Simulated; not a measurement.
Consider the redistribution: `N[SiH](N)S` + `[F][Al]1[BH][CH2]1` → `N[SiH](F)S` + `[NH2][Al]1[BH][CH2]1`.

Computed with an electronic-structure code on PBE0-D4/def2-TZVP structures; ΔE is electronic, products minus reactants. CCSD(T)/CBS adds triple-zeta CCSD(T) − MP2 to the extrapolated MP2 energy (def2 sets, frozen cores). Functionals use def2-TZVPP. B3LYP here is the variant with VWN-RPA as its local correlation; programs differ in this. HSE06 is defined as in plane-wave codes. Each species was taken in one conformer, which may not be the lowest.

```json
{"level": "LDA (SPW92)", "ΔE (kcal/mol)": "1.8", "difference from CCSD(T)/CBS": "-0.6"}
{"level": "PBE-D4", "ΔE (kcal/mol)": "2.7", "difference from CCSD(T)/CBS": "0.3"}
{"level": "revPBE-D4", "ΔE (kcal/mol)": "3.4", "difference from CCSD(T)/CBS": "1.0"}
{"level": "BLYP-D4", "ΔE (kcal/mol)": "3.0", "difference from CCSD(T)/CBS": "0.6"}
{"level": "r2SCAN-D4", "ΔE (kcal/mol)": "1.7", "difference from CCSD(T)/CBS": "-0.7"}
{"level": "PBE0-D4", "ΔE (kcal/mol)": "2.2", "difference from CCSD(T)/CBS": "-0.2"}
{"level": "B3LYP-D4", "ΔE (kcal/mol)": "2.4", "difference from CCSD(T)/CBS": "0.0"}
{"level": "r2SCANh-D4", "ΔE (kcal/mol)": "1.6", "difference from CCSD(T)/CBS": "-0.8"}
{"level": "r2SCAN0-D4", "ΔE (kcal/mol)": "1.5", "difference from CCSD(T)/CBS": "-0.9"}
{"level": "HSE06-D4", "ΔE (kcal/mol)": "2.2", "difference from CCSD(T)/CBS": "-0.2"}
{"level": "BHLYP-D4", "ΔE (kcal/mol)": "1.7", "difference from CCSD(T)/CBS": "-0.7"}
{"level": "CAM-B3LYP-D4", "ΔE (kcal/mol)": "1.6", "difference from CCSD(T)/CBS": "-0.8"}
{"level": "ωB97X-V", "ΔE (kcal/mol)": "1.4", "difference from CCSD(T)/CBS": "-1.0"}
{"level": "ωB97M-V", "ΔE (kcal/mol)": "2.0", "difference from CCSD(T)/CBS": "-0.4"}
{"level": "B2PLYP", "ΔE (kcal/mol)": "2.1", "difference from CCSD(T)/CBS": "-0.3"}
{"level": "PBE-QIDH", "ΔE (kcal/mol)": "1.9", "difference from CCSD(T)/CBS": "-0.5"}
{"level": "PBE", "ΔE (kcal/mol)": "2.4", "difference from CCSD(T)/CBS": "0.0"}
{"level": "revPBE", "ΔE (kcal/mol)": "2.5", "difference from CCSD(T)/CBS": "0.1"}
{"level": "PBE0", "ΔE (kcal/mol)": "1.9", "difference from CCSD(T)/CBS": "-0.5"}
{"level": "B3LYP", "ΔE (kcal/mol)": "1.9", "difference from CCSD(T)/CBS": "-0.5"}
{"level": "r2SCANh", "ΔE (kcal/mol)": "1.5", "difference from CCSD(T)/CBS": "-0.9"}
{"level": "r2SCAN0", "ΔE (kcal/mol)": "1.4", "difference from CCSD(T)/CBS": "-1.0"}
{"level": "HSE06", "ΔE (kcal/mol)": "1.9", "difference from CCSD(T)/CBS": "-0.5"}
{"level": "BHLYP", "ΔE (kcal/mol)": "1.3", "difference from CCSD(T)/CBS": "-1.1"}
{"level": "CAM-B3LYP", "ΔE (kcal/mol)": "1.3", "difference from CCSD(T)/CBS": "-1.1"}
{"level": "LC-ωPBE", "ΔE (kcal/mol)": "1.1", "difference from CCSD(T)/CBS": "-1.3"}
{"level": "RPA@PBE/def2-TZVPP", "ΔE (kcal/mol)": "2.5", "difference from CCSD(T)/CBS": "0.1"}
{"level": "MP2/def2-SVP", "ΔE (kcal/mol)": "2.9", "difference from CCSD(T)/CBS": "0.5"}
{"level": "CCSD/def2-SVP", "ΔE (kcal/mol)": "2.7", "difference from CCSD(T)/CBS": "0.3"}
{"level": "CCSD(T)/def2-SVP", "ΔE (kcal/mol)": "2.8", "difference from CCSD(T)/CBS": "0.4"}
{"level": "HF/def2-TZVPP", "ΔE (kcal/mol)": "0.6", "difference from CCSD(T)/CBS": "-1.8"}
{"level": "MP2/def2-TZVPP", "ΔE (kcal/mol)": "2.5", "difference from CCSD(T)/CBS": "0.1"}
{"level": "SCS-MP2/def2-TZVPP", "ΔE (kcal/mol)": "2.3", "difference from CCSD(T)/CBS": "-0.1"}
{"level": "CCSD/def2-TZVPP", "ΔE (kcal/mol)": "2.0", "difference from CCSD(T)/CBS": "-0.4"}
{"level": "HF/def2-QZVPP", "ΔE (kcal/mol)": "0.6", "difference from CCSD(T)/CBS": "-1.8"}
{"level": "MP2/def2-QZVPP", "ΔE (kcal/mol)": "2.6", "difference from CCSD(T)/CBS": "0.2"}
{"level": "SCS-MP2/def2-QZVPP", "ΔE (kcal/mol)": "2.3", "difference from CCSD(T)/CBS": "-0.1"}
{"level": "HF/CBS(def2)", "ΔE (kcal/mol)": "0.6", "difference from CCSD(T)/CBS": "-1.8"}
{"level": "MP2/CBS(def2)", "ΔE (kcal/mol)": "2.6", "difference from CCSD(T)/CBS": "0.2"}
{"level": "CCSD/CBS(def2)", "ΔE (kcal/mol)": "2.1", "difference from CCSD(T)/CBS": "-0.3"}
{"level": "CCSD(T)/CBS", "ΔE (kcal/mol)": "2.4", "difference from CCSD(T)/CBS": "0"}
```

Question: What do rigid-rotor, harmonic-oscillator terms from PBE0-D4/def2-TZVP frequencies (298.15 K, 1 bar) make of the CCSD(T)/CBS value? (Best estimate.)

Answer: the program gave: ΔZPE = -0.4 kcal/mol, ΔH = +2.1 kcal/mol, ΔS = 2 J/(mol·K), ΔG = +1.9 kcal/mol.

Largest T1 diagnostic among the species: 0.014.

From BLYP to BHLYP (50 % exact exchange), in def2-TZVPP and without D4, ΔE moves by −1.0 kcal/mol. Leaving LDA and LC-ωPBE aside and taking each functional with its dispersion term where it has one, the values spread over 2.0 kcal/mol, from ωB97X-V to revPBE-D4.

CCSD(T)/CBS has its own doubt, a few kJ/mol and more with outer-core shells, so smaller differences from it don't rank the levels.

Wall times of runs on species here (7 to 10 atoms): revPBE-D4/def2-TZVPP single point (4 runs), 1.7 to 3.6 s each; LC-wPBE/def2-TZVPP single point (4 runs), 2.3 to 3.7 s each; CAM-B3LYP-D4/def2-TZVPP single point (4 runs), 2.7 to 5.5 s each; r2SCANh-D4/def2-TZVPP single point (4 runs), 4 to 7.5 s each; wB97M-V/def2-TZVPP single point (4 runs), 9 to 17 s each; PBE0-D4/def2-TZVP vibrational analysis (4 runs), 70 s to 3.1 min each. They ran on 2 threads of Arm Neoverse V1 or Arm Neoverse V2. The hosts were shared, so the times are rough. The program was a development build.
